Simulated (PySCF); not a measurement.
The multiplicity was assumed; other spin states weren't computed.

Excitations are Tamm–Dancoff values on a coarser integration grid. The basis has no diffuse functions, so Rydberg states are missing or too high.

## B4O6 (charge 0, multiplicity 1)

Method: PySCF 2.14.0 with ωB97X-D3(BJ)/def2-SVP // B3LYP-D3(BJ)/def2-SVP.

- HOMO: -11.60 eV
- dipole moment: 0.00 D
- LUMO: -1.24 eV
- HOMO–LUMO gap: 10.36 eV
- S1 excitation (TDA): 4.46 eV
- S1 oscillator strength: 0.000
- total energy: -550.8203 Ha
- cost: about 5 core-minutes (a rough figure)

```xyz
10

B      0.7338     0.7298     0.7250
B      0.7253    -0.7315    -0.7318
B     -0.7321     0.7293    -0.7272
B     -0.7270    -0.7276     0.7341
O      1.6859    -0.0020    -0.0079
O      0.0020     1.6859    -0.0026
O      0.0079     0.0026     1.6859
O     -1.6859     0.0020     0.0079
O     -0.0020    -1.6860     0.0026
O     -0.0079    -0.0026    -1.6859
```
